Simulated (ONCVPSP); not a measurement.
# radium (Ra): ONCV pseudisation with PBE, scalar-relativistic reference atom.

radium (Ra), optimised norm-conserving Vanderbilt (ONCV), made with ONCVPSP 4.0.1 (PBE, scalar-relativistic). Core [Xe] 4f14 5d10, reference 6s2 6p6 7s2. Waves: 6s+7s: rc 2.25 bohr, ncon 5, nbas 8, qcut 4.6 1/bohr, 2 projectors; 6p: rc 2.95 bohr, ncon 3, nbas 8, qcut 4.8 1/bohr, 2 projectors, debl 1.2 Ha; d scattering state at 0.16 Ha: rc 2.95 bohr, ncon 4, nbas 7, qcut 3.5 1/bohr, 2 projectors, debl 2.5 Ha. Local part: polynomial inside 1.75 bohr (lpopt 5, dvloc0 3 Ha). Core correction: Teter function, fcfact 6, rcfact 1.25.

All-electron outer shells of the reference configuration (PBE, scalar-relativistic, ld1.x):

```tsv
shell	level (eV)	outermost node (bohr)	outermost maximum (bohr)
6s	-34.97	0.86	1.53
6p	-16.58	0.98	1.84
7s	-3.28	2.00	4.10
```

(1) Is a potential produced?

## Answers

(1) No. ONCVPSP 4.0.1 stopped with "ERROR pspot: first pseudo wave function has node, program will stop": the optimised pseudo-wave of the first projector has a node, so the radial equation cannot be inverted for a potential. It happened in the s channel.

Run time: the ONCVPSP run behind this lasted 0.2 s of wall time on one thread (processor not recorded).
